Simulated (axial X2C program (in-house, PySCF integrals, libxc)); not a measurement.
## Potential curves of GeAt⁻, 2c

Computed with an in-house relativistic program for diatomic molecules. Two-component (2c) means X2C with spin–orbit coupling and atomic mean-field two-electron Coulomb and Gaunt terms. Basis: At dyall-acv3z [13s15p11d6f1g], Ge dyall-acv3z [10s10p8d5f1g] (cores contracted in-house); Gaussian nuclei, density fitting, unrestricted open shells. Masses: At 209.987 u, Ge 73.921 u.

State: Ω = 1 (⟨Sz⟩ = 1.00, ⟨Lz⟩ = 0.00 at BLYP). Energies in eV from the lowest point of each curve. Fits are polynomials in 1 − R0/R over 0.85 to 1.23 times the lowest point R0.

```json
{"R (Å)": "2.6081", "BLYP": "0.2589", "PBE0": "0.1626"}
{"R (Å)": "2.6940", "BLYP": "0.1249", "PBE0": "0.0600"}
{"R (Å)": "2.7800", "BLYP": "0.0458", "PBE0": "0.0105"}
{"R (Å)": "2.8660", "BLYP": "0.0075", "PBE0": "0.0000"}
{"R (Å)": "2.9663", "BLYP": "0.0000", "PBE0": "0.0228"}
{"R (Å)": "3.0666", "BLYP": "0.0204", "PBE0": "0.0710"}
{"R (Å)": "3.1956", "BLYP": "0.0726", "PBE0": "0.1559"}
```

One determinant describes the state; a PBE0 search over occupations chose it and may have missed a lower one. Density functionals use the spin component along the axis (collinear). PBE0 can misorder states that lie within some tenths of an eV, so this need not be the ground state of the molecule. The nearest other 2c determinant of the search, Ω = 0, lies 0.54 eV up at the distance of the search. With several unpaired electrons one determinant need not be a pure state. Open-shell Ω = 0 determinants with evenly filled partner blocks cannot be reached by this program, so the Ω shown need not be the lowest component. This is the Ω = 1 component of a π² triplet; the 0⁺ component is not one determinant and can lie lowest. The highest occupied level of some functionals is positive through self-interaction error; at Hartree–Fock it is bound.

Fit the BLYP curve near its minimum: give the equilibrium distance and the harmonic wavenumber.

At BLYP, 2c: Re = 2.938 Å, ωe ≈ 123 cm⁻¹; Be follows as 0.0357 cm⁻¹.

Fit the PBE0 curve near its minimum: give the equilibrium distance and the harmonic wavenumber.

At PBE0, 2c: Re = 2.850 Å, ωe ≈ 141 cm⁻¹; Be follows as 0.0379 cm⁻¹.

Timing: of two timed runs behind this (inputs of 2 atoms), the shorter needed 4.3 s of wall time and the longer 15 s, on one thread of Arm Neoverse V1. The hosts were shared, so the times are rough.
